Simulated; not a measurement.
Computed with an electronic-structure code on PBE0-D4/def2-TZVP structures; ΔE is electronic, products minus reactants. CCSD(T)/CBS is the MP2 limit (def2-TZVPP, def2-QZVPP) plus CCSD(T) − MP2 in def2-TZVPP, frozen cores. Functionals use def2-TZVPP. B3LYP here is the variant with VWN-RPA as its local correlation; programs differ in this. For Se outer-core shells are correlated without core-valence functions, which leaves a few kJ/mol of doubt a bond. Scalar relativity is left out up to krypton. Each species was taken in one conformer, which may not be the lowest.

Consider the substitution at a C–Si bond: `C[C@H]1N[Si@H]1C` + `NC[SeH]` → `C[Se]CN` + `CC1N[SiH2]1`.

```json
{"level": "B3LYP-D4", "ΔE (kcal/mol)": "7.9"}
{"level": "HF/CBS(def2)", "ΔE (kcal/mol)": "9.4"}
```

Q: What does CCSD(T)/CBS give? (Estimate.)

A: Computed: +8.6 kcal/mol. The listed levels differ from it by -0.7, 0.8 kcal/mol.

Largest T1 diagnostic among the species: 0.012.

In def2-TZVPP, CCSD(T) changes the Hartree–Fock value by −1.0 kcal/mol (the triples alone add −0.5 kcal/mol) and MP2 changes it by −1.3 kcal/mol. From PBE to PBE0 (25 % exact exchange), in def2-TZVPP and without D4, ΔE moves by +1.1 kcal/mol.

CCSD(T)/CBS has its own doubt, a few kJ/mol and more with outer-core shells, so smaller differences from it don't rank the levels.

Wall-clock times of runs on species here (8 to 14 atoms): PBE0-D4/def2-TZVPP single point (4 runs), 1.1 to 4.2 s each; MP2/def2-QZVPP single point (4 runs), 10 to 32 s each; PBE0-D4/def2-TZVP relaxation (4 runs), 12 to 41 s each; CCSD(T)/def2-TZVPP single point (4 runs), 51 s to 8 min each. They ran on 2 to 4 threads of AMD EPYC 9R45 or Arm Neoverse V1. The hosts were shared, so the times are rough. The program was a development build.
